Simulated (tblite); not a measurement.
Task: Write Cartesian coordinates for `OC(CO[C@H](C)OC)=O` as optimised with GFN2-xTB.

Result: 
```
atom  x, y, z in Å
C1    -1.741   -0.810    1.700
O2    -1.968    0.096    0.645
C3    -0.883    0.287   -0.214
C4    -1.333    1.228   -1.321
O5     0.209    0.862    0.493
C6     1.391    0.124    0.556
C7     2.137    0.029   -0.767
O8     1.731    0.371   -1.841
O9     3.344   -0.521   -0.587
H10   -2.689   -0.906    2.225
H11   -0.980   -0.434    2.390
H12   -1.433   -1.792    1.318
H13   -0.563   -0.686   -0.636
H14   -1.589    2.185   -0.879
H15   -2.206    0.813   -1.815
H16   -0.523    1.354   -2.032
H17    2.036    0.637    1.275
H18    1.230   -0.906    0.914
H19    3.818   -0.582   -1.432
```

Any rigid rotation of these coordinates is as good. Atoms count from 1 in this order. O2 (ether oxygen) is bent (angle 115.0°). Of the pairs four or more bonds apart, O8···H16 is among the closest relative to their van der Waals radii: 2.47 Å, 91 % of the sum of Bondi's values. The C–O distances run from 1.198 Å (C7=O8, drawn double) to 1.423 Å (C3–O5, drawn single), a spread of 0.225 Å.

Bonds between heavy atoms (Å): C1–O2 1.409, O2–C3 1.397, C3–C4 1.521, C3–O5 1.423, O5–C6 1.396, C6–C7 1.522, C7=O8 1.198, C7–O9 1.339.

The geometry is computed with GFN2-xTB (gas phase).

Point group: C1 (no symmetry element, even within 0.4 Å). Its GFN2-xTB frequencies are all real (lowest 33 cm⁻¹). The numbers are those of one conformer (C1–O2–C3–C4 177°, O2–C3–O5–C6 119°, C3–O5–C6–C7 71°, O5–C6–C7–O8 -10°, C6–C7–O9–H 180°). 2 starts were optimised and ended at 0.00 and 0.97 kcal/mol (GFN2-xTB); the lowest of these is shown.

Time: 2.8 s of wall time. Hardware: an Arm Neoverse N1 with one thread, shared host. That covers the optimisation of the geometry.
